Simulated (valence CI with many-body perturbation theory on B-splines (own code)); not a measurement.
**Cn LXXXII in brief**

Level of theory: configuration interaction combined with many-body perturbation theory (CI+MBPT): three valence electrons over a frozen Dirac-Fock core [Ar] 3d10, radial functions for each j: 9 s, 9 p, 8 d, 6 f, 3 g, 1 h, with the one-electron correlation potential Σ1 (screened to all orders), the two-electron term Σ2, the three-electron term Σ3, Breit, model QED; selected single and double excitations, second order for the rest, scaled by the run's own slope (own B-spline code, finite nucleus).

No measured spectrum was set against this ion. As an estimate, large intervals hold to a few tenths of a per cent, small ones and those within an open d or f shell to about a per cent. The start configuration was taken from a lighter ion of the sequence.

Levels are named by their leading jj configuration (3d3/2^4 stands for four electrons in 3d with j = 3/2), which in mixed levels can hold well under half, so a name can repeat and another be missing.

Rates and lifetimes use the calculated energies. Strong lines usually hold to 10 to 20 %, long lifetimes can be off by a factor of two.

Question: What is the ground level?

Answer: (4s^2 4p1/2) J=1/2, composition 100 % 4s²4p ²P°, g = 0.643.

Question: What is the ionisation energy?

Answer: 7767.4 eV.

Question: What are the static dipole polarisabilities of the lowest levels?

Answer: (4s^2 4p1/2) J=1/2 0.00261 bohr³, of which the core gives 0.000272.

Question: How well does LS coupling describe the low levels?

Answer: Among the lowest 20 levels the leading LS term, summed over configurations, holds 64 % on average. For single configurations the figures are 63 % in LS and 98 % in jj coupling. Terms mix most in the J = 3/2 level at 11985 × 10³ cm⁻¹, where the leading one holds 34 %.

Question: Among levels below 17799 × 10³ cm⁻¹, which E1 lines absorb most strongly from the ground level?

Answer: to (4s^2 4d3/2) J=3/2 at 0.9737 nm, f = 1.28; to (4s 4p1/2 4p3/2) J=3/2 at 1.047 nm, f = 0.680; to (4s 4p1/2 4p3/2) J=1/2 at 1.044 nm, f = 0.580.

Question: Where does the other parity begin?

Answer: At (4s 4p1/2^2) J=1/2, 1699.8 × 10³ cm⁻¹.

Run time: the calculation behind this took 36 s of wall time on one thread of Arm Neoverse V1. The host was shared with other jobs, which can slow a run.
